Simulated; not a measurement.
Question: Rn I, configuration [Rn]. Method: non-relativistic Kohn-Sham, exchange-only PBE, spin-polarised, spherical densities, point nucleus; relativity is left out, which matters for an element this heavy; computed with a radial shooting solver on a logarithmic mesh with Libxc functionals. Some entries of the table are withheld. Estimate them.

orbital  occ.  eigenvalue (hartree)  <1/r> (bohr^-1)
1s          2             -3206.831            85.45
2s          2             -546.8186            20.19
2p          6             -527.6284            20.24
3s          2                   (1)            7.895
3p          6             -124.1464            7.856
3d         10             -106.9013              (2)
4s          2             -31.22353            3.518
4p          6             -27.08325            3.436
4d         10             -19.40563            3.272
4f         14              -8.89220            2.996
5s          2                   (3)            1.561
5p          6              -4.36491            1.463
5d         10              -1.86545            1.232
6s          2                   (4)              (5)
6p          6              -0.25341              (6)

Answer: 
(1) 3s eigenvalue (hartree): -133.3822
(2) 3d <1/r> (bohr^-1): 7.799
(3) 5s eigenvalue (hartree): -5.84848
(4) 6s eigenvalue (hartree): -0.58247
(5) 6s <1/r> (bohr^-1): 0.6049
(6) 6p <1/r> (bohr^-1): 0.4972

Time and hardware: the run behind this needed 0.27 s of wall time on one thread (processor not recorded).
